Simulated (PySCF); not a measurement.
Isomers of C6H11O2P.

All values: CAM-B3LYP/def2-SVPD (PySCF) at PBE0-D3(BJ)/def2-SVP geometries, gas phase, one conformer each. Core orbitals are frozen in the response; Δα² is half the sum of the squared differences of the principal polarisabilities.

Question: Rank by mean static polarisability, highest first.
A. `[CH3:1][P:2]1(=[O:3])[CH2:4][CH2:5][C:6](=[O:7])[CH2:8][CH2:9]1` with C1–P2–C4–C5 -171°, P2–C4–C5–C6 59°, C4–C5–C6–O7 126°, C5–C6–C8–C9 55°
B. `[CH3:1]/[CH:2]=[CH:3]\[P@H:4](=[O:5])[CH2:6][C:7]([CH3:8])=[O:9]` with C2–C3–P4–O5 10°, C3–P4–C6–C7 -176°, P4–C6–C7–C8 -77°
C. `[CH3:1][C:2](=[O:3])[CH2:4][P@@:5]1(=[O:6])[CH2:7][C@H:8]1[CH3:9]` with C1–C2–C4–P5 -75°, C2–C4–P5–O6 67°

Answer: B (15.31 Å³), C (14.47 Å³), A (14.10 Å³).

Question: Rank by polarisability anisotropy Δα, highest first.
A. `[CH3:1]/[CH:2]=[CH:3]\[P@H:4](=[O:5])[CH2:6][C:7]([CH3:8])=[O:9]` with C2–C3–P4–O5 10°, C3–P4–C6–C7 -176°, P4–C6–C7–C8 -77°
B. `[O:1]=[P:2]([OH:3])([CH:4]1[CH2:5][CH2:6]1)[CH:7]1[CH2:8][CH2:9]1` with O1–P2–O3–H -26°, O1–P2–C4–C5 -40°, O1–P2–C7–C8 -30°
C. `[CH3:1][P:2]1(=[O:3])[CH2:4][CH2:5][C:6](=[O:7])[CH2:8][CH2:9]1` with C1–P2–C4–C5 -171°, P2–C4–C5–C6 59°, C4–C5–C6–O7 126°, C5–C6–C8–C9 55°

Answer: A (7.00 Å³), B (3.83 Å³), C (3.60 Å³).

Question: Rank by HOMO–LUMO gap, highest first.
A. `[CH3:1][C:2](=[O:3])[CH2:4][P@@:5]1(=[O:6])[CH2:7][C@H:8]1[CH3:9]` with C1–C2–C4–P5 -75°, C2–C4–P5–O6 67°
B. `[CH3:1][P:2]1(=[O:3])[CH2:4][CH2:5][C:6](=[O:7])[CH2:8][CH2:9]1` with C1–P2–C4–C5 -171°, P2–C4–C5–C6 59°, C4–C5–C6–O7 126°, C5–C6–C8–C9 55°
C. `[O:1]=[P:2]([OH:3])([CH:4]1[CH2:5][CH2:6]1)[CH:7]1[CH2:8][CH2:9]1` with O1–P2–O3–H -26°, O1–P2–C4–C5 -40°, O1–P2–C7–C8 -30°

Answer: C (10.30 eV), B (9.13 eV), A (8.80 eV).

All values together:

```
                   SMILES  μ (D)  HOMO (eV)  LUMO (eV)  α (Å³)  Δα (Å³)  ΔSCF removal energy (eV)
       O=P(O)(C1CC1)C1CC1   3.00      -9.20       1.10   14.00     3.83                      9.85
   C/C=C\[P@H](=O)CC(C)=O   4.43      -8.87       0.04   15.31     7.00                      9.57
        CP1(=O)CCC(=O)CC1   4.02      -8.83       0.29   14.10     3.60                      9.59
CC(=O)C[P@@]1(=O)C[C@H]1C   2.88      -8.61       0.20   14.47     3.96                      9.29
```

Conformers: `[O:1]=[P:2]([OH:3])([CH:4]1[CH2:5][CH2:6]1)[CH:7]1[CH2:8][CH2:9]1` with O1–P2–O3–H -26°, O1–P2–C4–C5 -40°, O1–P2–C7–C8 -30°; `[CH3:1]/[CH:2]=[CH:3]\[P@H:4](=[O:5])[CH2:6][C:7]([CH3:8])=[O:9]` with C2–C3–P4–O5 10°, C3–P4–C6–C7 -176°, P4–C6–C7–C8 -77°; `[CH3:1][P:2]1(=[O:3])[CH2:4][CH2:5][C:6](=[O:7])[CH2:8][CH2:9]1` with C1–P2–C4–C5 -171°, P2–C4–C5–C6 59°, C4–C5–C6–O7 126°, C5–C6–C8–C9 55°; `[CH3:1][C:2](=[O:3])[CH2:4][P@@:5]1(=[O:6])[CH2:7][C@H:8]1[CH3:9]` with C1–C2–C4–P5 -75°, C2–C4–P5–O6 67°.

Time and hardware: 4 timed runs behind this (TDDFT CAM-B3LYP/def2-SVPD; inputs of 20 atoms) needed 5 to 16 min of wall time each, on one thread of various AMD EPYC, Arm Neoverse and Intel Xeon processors. The hosts were shared with other jobs.
